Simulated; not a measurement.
`ClC[SiH2][GeH3]` and `ClC[SiH2][SbH2]` differ in one atom or group.

PBE0-D4/def2-TZVP geometries, multiplicity 1. Each molecule was computed in one conformer, which needn't be the lowest.

Elements past krypton have def2 core potentials. Scalar relativity is left out up to krypton. Spin–orbit coupling is left out; it splits and shifts lone-pair levels of the heavy atoms by tenths of an eV.

```csv
property,`ClC[SiH2][GeH3]`
size of the dipole moment (ωB97M-V/def2-TZVPP) / D,1.55
LUMO energy (PBE0/def2-TZVPP) / eV,-0.13
size of the dipole moment (B3LYP/def2-TZVPP) / D,1.55
HOMO–LUMO gap (B3LYP/def2-TZVPP) / eV,7.55
HOMO energy (ωB97M-V/def2-TZVPP) / eV,-10.27
LUMO energy (ωB97M-V/def2-TZVPP) / eV,1.57
```

Problem. Give the same properties after the change, and the shifts. (An estimate is asked.)

Solution. The program gave:
```tsv
property	`ClC[SiH2][SbH2]`	shift
size of the dipole moment (ωB97M-V/def2-TZVPP) / D	1.48	-0.07
LUMO energy (PBE0/def2-TZVPP) / eV	-0.40	-0.27
size of the dipole moment (B3LYP/def2-TZVPP) / D	1.49	-0.06
HOMO–LUMO gap (B3LYP/def2-TZVPP) / eV	6.47	-1.08
HOMO energy (ωB97M-V/def2-TZVPP) / eV	-9.27	1.00
LUMO energy (ωB97M-V/def2-TZVPP) / eV	1.19	-0.38
```

With PBE0 the HOMO rises by 0.86 eV and the LUMO falls by 0.27 eV, so the gap narrows by about 1.13 eV. PBE moves the HOMO by 0.53 eV and ωB97M-V by 1.00 eV. Dipoles are sizes alone; their direction can turn.

B3LYP here is the variant with VWN-RPA as its local correlation; programs differ in this.

Positive LUMOs are unbound, so they and the gaps depend on the basis.

Wall times of runs on species here (10 to 11 atoms): PBE0-D4/def2-TZVPP single point (2 runs), 4.1 to 4.4 s each; wB97M-V/def2-TZVPP single point (2 runs), 15 to 16 s each; PBE0-D4/def2-TZVP relaxation (2 runs), 28 to 30 s each. They ran on 4 threads of Arm Neoverse V1. The hosts were shared, so the times are rough. The program was a development build.
